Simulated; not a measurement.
Input (B3LYP/def2-TZVPD):

Input:
```yaml
crystal:
  periodic: [false, false, false]
  atoms:
    - {symbol: In, position_ang: [0.31311130, -0.00154110, 0.37595852]}
    - {symbol: Cl, position_ang: [1.11286356, 0.35742091, -1.84301345]}
    - {symbol: Cl, position_ang: [-2.01536082, -0.35297892, 0.75936830]}
basis:
  gaussian:
    orbitals: def2-TZVPD
hamiltonian:
  xc: {name: B3LYP}
total_charge: -1
```

End of the output:

```
integrals: 0.08 GiB planned
1098 factors; their error is unknown
mean field: 0.67 GiB planned
mean field evaluation 1: about -30227.5535 eV, gradient 1.4e1 eV
mean field evaluation 2: about -30227.4335 eV, gradient 1.6e1 eV
mean field evaluation 4: about -30227.8927 eV, gradient 3.4e-1 eV
mean field evaluation 8: about -30227.9707 eV, gradient 3.0e-2 eV
mean field -30227.97068285 eV, -1110.8574333403 hartree, gradient 1.5e-5 eV, S^2 0.000000; 0 other end points of the search recorded, 0 dependent functions left out
reference -30227.97088952 eV, -1110.8574409354 hartree; 28, 28 occupied and 120, 120 virtual orbitals, 1098 factors
Total energy: -30227.97088952 eV, -1110.8574409354 hartree
```

This state (charge -1, singlet) is run at the relaxed geometry of the species with charge 0 and multiplicity 2.
